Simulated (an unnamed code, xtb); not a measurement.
One start relaxed at several levels (xtb for GFN2-xTB, else the unnamed code in def2-TZVP; correlated levels with the program's default frozen cores; the unnamed code runs restricted): H6O2Si2 (intended: SMILES O[SiH2][SiH2]O), H10 moved onto O1.

```xyz
10

O     -0.7261     1.4134    -0.7975
Si     0.6037     0.3895    -0.4396
Si    -0.0875    -1.3172     0.8259
O     -0.7663    -0.7131     2.2818
H     -0.9970     1.7869     0.0787
H      1.6306     1.1513     0.2869
H      1.1725    -0.1309    -1.6915
H      1.0541    -2.1898     1.1385
H     -1.1055    -2.0844     0.0933
H     -0.7785     1.6943    -1.7767
```
Charge 0, spin multiplicity 1.

MP2 started from a stationary point reached with B3LYP (VWN5)/def2-TZVP. Bonds are judged by distance (1.2 times the sum of covalent radii, 1.32 for bridging hydrogen, 1.5 where pieces are held stiffly; atoms across a flat four-ring of two O, N, S or halogen bridges, and doubly bridged s-block atoms, are not joined).

```json
[
 {"level": "GFN2-xTB", "first stationary point": "minimum", "lowering from it (kcal/mol)": "0.0", "final structure": "same bonds", "point group": "C1", "O–Si bonds (Å)": "1.630 to 1.639", "Si–Si bonds (Å)": "2.294", "O–H bonds (Å)": "0.953 to 0.954", "lowest mode (cm⁻¹)": "27", "rough cost (core-s, shared machine)": "-"},
 {"level": "PBE", "first stationary point": "minimum", "lowering from it (kcal/mol)": "0.0", "final structure": "same bonds", "point group": "C1", "O–Si bonds (Å)": "1.672 to 1.686", "Si–Si bonds (Å)": "2.364", "O–H bonds (Å)": "0.970 to 0.973", "lowest mode (cm⁻¹)": "23", "rough cost (core-s, shared machine)": "400"},
 {"level": "B3LYP (VWN5)", "first stationary point": "minimum", "lowering from it (kcal/mol)": "0.0", "final structure": "same bonds", "point group": "C1", "O–Si bonds (Å)": "1.660 to 1.667", "Si–Si bonds (Å)": "2.358", "O–H bonds (Å)": "0.961 to 0.962", "lowest mode (cm⁻¹)": "29", "rough cost (core-s, shared machine)": "800"},
 {"level": "MP2", "first stationary point": "minimum", "lowering from it (kcal/mol)": "0.0", "final structure": "same bonds", "point group": "C1", "O–Si bonds (Å)": "___", "Si–Si bonds (Å)": "___", "O–H bonds (Å)": "___", "lowest mode (cm⁻¹)": "33", "rough cost (core-s, shared machine)": "1000 (from a pre-relaxed start)"}
]
```

Question: Estimate the withheld MP2 entries.

Answer: 
- MP2, O–Si bonds (Å): 1.660 to 1.672
- MP2, Si–Si bonds (Å): 2.356
- MP2, O–H bonds (Å): 0.963 to 0.965

GFN2-xTB: Another start of this set ends 16.4 kcal/mol lower at this level (H4OSi + H2OSi, closest contact O···H 1.87 Å; C1).
